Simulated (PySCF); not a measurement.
One of the candidates below gave these computed data.

All candidates are C3H11GeNO.

* Rotational structure: rotational constants A, B, C: 2.794, 1.795, 1.207 GHz [PBE0-D3(BJ)/def2-SVP]
* 13C NMR: chemical shifts (computed TMS as zero) by class: 64.3 (1 C), 34.6 (1 C), 22.0 (1 C) ppm [GIAO PBE0/pcSseg-1]
* Polarisability: 81.4 au [B3LYP/def2-SVPD]
* 1H NMR: chemical shifts (computed TMS as zero) by class: 4.92 (2 H), 3.73 (2 H), 2.82 (3 H), 1.23 (3 H), 0.26 (1 H) ppm [GIAO PBE0/pcSseg-1]
* Triplet: lowest triplet excitation (Tamm–Dancoff): 5.50 eV [TDA B3LYP/def2-SVPD]
* UV, first state: lowest singlet excitation: 5.74 eV (216 nm, f = 0.006) [TDDFT B3LYP/def2-SVPD]
* UV, strongest line: among the 10 lowest singlet transitions: S9 at 7.29 eV (170 nm, f = 0.027) [TDDFT B3LYP/def2-SVPD]
* NMR, other nuclei: isotropic shieldings of nuclei other than C and H, by class: 225 (1 N), 256 (1 O), 1331 (1 Ge) ppm [GIAO PBE0/pcSseg-1]

Gas-phase values; electronic properties from PySCF, density fitting. Levels stand in brackets. Geometry: PBE0-D3(BJ)/def2-SVP, one conformer, isolated molecule. The calculation is non-relativistic and has no spin–orbit coupling, an omission that weighs most on germanium. NMR classes are plain means over equivalent atoms (diastereotopic ones count apart unless rotation or inversion swaps them), as if these changed places fast.

Question: Which candidate is it?
A. `CC[O][GeH2][NH]C`
B. `CC(C)[O][GeH2][NH2]`
C. `CCC[O][GeH2][NH2]`

Answer: A. It is `CC[O][GeH2][NH]C`. Numbering: `[CH3:1][CH2:2][O:3][GeH2:4][NH:5][CH3:6]`. 3 carbons fall into 3 classes; from least to most shielded: sp3 carbon bound to oxygen [C2] (64.3 ppm), N-methyl carbon [C6] (34.6 ppm), methyl carbon [C1] (22.0 ppm). Hydrogen classes from least to most shielded: 2 H on a germanium bonded to N, O and 2 H, Ge4 (4.92 ppm), 2 H on an sp3 carbon bound to oxygen, C2 (3.73 ppm), 3 H on an N-methyl carbon, C6 (2.82 ppm), 3 H on a methyl carbon, C1 (1.23 ppm, a mean of values up to 0.6 ppm apart in this geometry), 1 H on a nitrogen bonded to C, Ge and H, N5 (0.26 ppm). The other shieldings belong to: 225 ppm, nitrogen bonded to C, Ge and H [N5]; 256 ppm, oxygen bonded to C and Ge [O3]; 1331 ppm, germanium bonded to N, O and 2 H [Ge4]. The optimised geometry has point group C1 and is an asymmetric top. NMR values of atoms bound to Ge lack the spin–orbit term that these neighbours bring.

The others, at the same levels:
- `CCC[O][GeH2][NH2]` fails: its computed lowest singlet excitation is 6.48 eV (191 nm, f = 0.042) (against 5.74 eV), lowest triplet excitation (Tamm–Dancoff) is 6.12 eV (against 5.50 eV) and static isotropic polarisability is 83.0 au (against 81.4 au).
- `CC(C)[O][GeH2][NH2]` fails: it has 2 carbon classes against 3; its computed 13C shifts are 69.1 (1 C), 27.5 (2 C) ppm, 1H shifts are 5.10 (2 H), 3.73 (1 H), 1.09 (6 H), 0.59 (2 H) ppm and rotational constant A is 5.348 GHz (against 2.794 GHz).

Each candidate is one conformer, not necessarily the lowest. Dipoles, sizes and rotational constants follow the conformer. The torsions of the flexible species, by atom-mapped SMILES:
- `[CH3:1][CH2:2][O:3][GeH2:4][NH:5][CH3:6]`: C1–C2–O3–Ge4 -94°, C2–O3–Ge4–N5 61°, O3–Ge4–N5–C6 -83°
- `[CH3:1][CH2:2][CH2:3][O:4][GeH2:5][NH2:6]`: C1–C2–C3–O4 180°, C2–C3–O4–Ge5 -178°, C3–O4–Ge5–N6 179°, H–N6–Ge5–O4 63°, H–N6–Ge5–O4 -63°
- `[CH3:1][CH:2]([CH3:3])[O:4][GeH2:5][NH2:6]`: C1–C2–O4–Ge5 -157°, C2–O4–Ge5–N6 156°, H–N6–Ge5–O4 72°, H–N6–Ge5–O4 -55°

Wall times with 17 atoms in the input: PBE0/pcSseg-1 NMR shielding (2 runs), 25 to 27 s each; TDDFT B3LYP/def2-SVPD (2 runs), 2.4 to 4.5 min each; PBE0-D3(BJ)/def2-SVP geometry optimisation (2 runs), 3.9 to 5.5 min each. They ran on one thread of Arm Neoverse V1 (where recorded). Each time covers all that its run computed. Some hosts were shared with other jobs.
